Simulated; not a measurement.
All-electron atom: Se XXX in [He] 2s2 2p1.

Method: scalar-relativistic Kohn-Sham, r2SCAN, spin-unpolarised, spherical densities, finite nucleus; meta-GGA in the generalised Kohn-Sham scheme; Fermi nuclear charge, rms radius 4.14 fm; computed with a radial shooting solver on a logarithmic mesh with Libxc functionals.

Energy parts (hartree):
part                       energy
total                 -1535.10348
kinetic                1579.02870
electron-nucleus      -3191.96194
Hartree                 109.58632
exchange-correlation    -31.75656

Orbitals (lengths in bohr, moments of r in powers of bohr; <r^-3> diverges for s and p1/2; r(90%) holds 90 % of the orbital's charge):
| orbital | occ. | eigenvalue (hartree) | <r> | <r^-3> | r(90%) |
|---|---|---|---|---|---|
| 1s | 2 | -537.4641 | 0.04385 | - | 0.0783 |
| 2s | 2 | -122.2633 | 0.1826 | - | 0.279 |
| 2p | 1 | -117.3185 | 0.1568 | 1459 | 0.252 |

The highest occupied level is 2p at -3192.4 eV. The density falls to 0.001 e/bohr^3 at r = 0.60 bohr. For comparison, the ionisation energy in NIST's Atomic Spectra Database is 3302 eV (semi-empirical). In exact Kohn-Sham theory the highest level is minus the ionisation energy, but local and semilocal functionals leave it too shallow, through self-interaction and a potential that decays too fast; potentials with the right tail come closer. The electron density at the nucleus is 4.044e+04 e/bohr^3 (large components only). Summed over all electrons, <r^2> = 0.1129 bohr^2, which gives a Langevin (diamagnetic) susceptibility term of -0.0894 x 10^-6 cm^3/mol.

Beside tabulated values, note that spin-unpolarised runs miss the spin-polarisation part of the exchange energy of open shells.

Run time: the run behind this took 0.03 s of wall time on one thread (processor not recorded).
